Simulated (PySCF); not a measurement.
C5H5N, charge +1, doublet, geometry from GFN2-xTB (a state made from the parent by changing its charge; the spin is typed, not shown lowest). Base run: PySCF with DF-M062X/aug-cc-pVDZ.

Here is a job for PySCF.
```python
from pyscf import gto, scf, dft
import numpy

mol = gto.M(
    atom='''
C    -0.44127259    1.25885417    0.04128929
C    -1.34713651    0.23476813   -0.15761661
C    -0.83943962   -1.07087653   -0.19390255
N     0.43131344   -1.23044291   -0.04035742
C     1.32782964   -0.32239336    0.14820455
C     0.90937434    1.01407157    0.19857743
H    -0.80051802    2.28370282    0.07490340
H    -2.40856432    0.39067044   -0.28409065
H    -1.47743455   -1.93292137   -0.34505876
H     2.36712568   -0.60517282    0.26181154
H     1.64406551    1.79027743    0.35562378
''',
    basis='aug-cc-pvdz',
    charge=1,
    spin=1,
    verbose=4,
)
print('smallest overlap eigenvalue', numpy.linalg.eigvalsh(mol.intor('int1e_ovlp'))[0])

mf = dft.UKS(mol)
mf.xc = 'm062x'
mf = mf.density_fit(auxbasis='def2-universal-jkfit')
mf.kernel()
```

Variants of this job on the pyridine cation, named by their change (the remove_linear_dep_ rows call `scf.addons.remove_linear_dep_(mf, threshold=t, lindep=t)`, with both arguments set to the value shown):

| change | ΔE vs base (µEh) | basis functions | orbitals kept | SCF cycles | outcome |
|---|---|---|---|---|---|
| base | 0.0 | 183 | 183 | 13 | converged |
| remove_linear_dep_ threshold = 1e-5 | 0.0 | 183 | 183 | 13 | converged |
| cart = on | -1821 | 195 | 195 | 13 | converged |
| remove_linear_dep_ threshold = 1e-2 | - | 183 | - | 50 | not converged |
| remove_linear_dep_ threshold = 1e-6 | 0.0 | 183 | 183 | 13 | converged |
| remove_linear_dep_ threshold = 1e-4 | - | 183 | - | 50 | not converged |
| remove_linear_dep_ threshold = 1e-8 | 0.0 | 183 | 183 | 13 | converged |
| remove_linear_dep_ threshold = 1e-3 | - | 183 | - | 50 | not converged |

Open shells are given as the SCF converged; they aren't shown to be the lowest states, and a large step between rows can be another state.
